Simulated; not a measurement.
Results of a calculation; reference values are marked as such.
Q: All-electron atom: Sg III in [Rn] 5f13 6d3 7s2 (not the ground configuration). Level of theory: Dirac Kohn-Sham, PBEsol, spin-unpolarised, spherical densities, point nucleus; open shells fill j = l - 1/2 first (a radial shooting solver on a logarithmic mesh with Libxc functionals). Some entries of the table are withheld. Estimate them.

orbital,occ.,eigenvalue (eV),r(max) (bohr)
1s1/2,2,-165915.3,0.006026
2s1/2,2,-32852.69,0.03828
2p1/2,2,(1),0.02593
2p3/2,4,(2),0.03693
3s1/2,2,(3),0.1095
3p1/2,2,(4),0.1004
3p3/2,4,(5),0.1219
3d3/2,4,-5587.408,0.09255
3d5/2,6,-5240.791,0.09795
4s1/2,2,-2411.049,0.2425
4p1/2,2,-2188.540,0.2376
4p3/2,4,-1656.848,0.2775
4d3/2,4,-1323.475,0.2636
4d5/2,6,-1233.229,0.2742
4f5/2,6,-794.2449,0.2262
4f7/2,8,-768.3424,0.2307
5s1/2,2,-604.9645,0.4876
5p1/2,2,-510.3682,0.4953
5p3/2,4,-364.8340,0.5725
5d3/2,4,-230.7588,0.5980
5d5/2,6,-209.6237,0.6209
6s1/2,2,(6),0.9930
6p1/2,2,-83.4726,1.058
6p3/2,4,-56.8880,1.260
5f5/2,6,-56.4498,(7)
5f7/2,7,-52.6214,(8)
6d3/2,3,-23.7010,1.579
7s1/2,2,-23.1970,2.322
6d5/2,0,-21.7046,1.669

A: 
(1) 2p1/2 eigenvalue (eV): -31781.30
(2) 2p3/2 eigenvalue (eV): -23789.18
(3) 3s1/2 eigenvalue (eV): -8672.755
(4) 3p1/2 eigenvalue (eV): -8194.012
(5) 3p3/2 eigenvalue (eV): -6285.262
(6) 6s1/2 eigenvalue (eV): -114.3943
(7) 5f5/2 r(max) (bohr): 0.6944
(8) 5f7/2 r(max) (bohr): 0.7086

Cost: the calculation behind this took 0.52 s on one thread (processor not recorded).
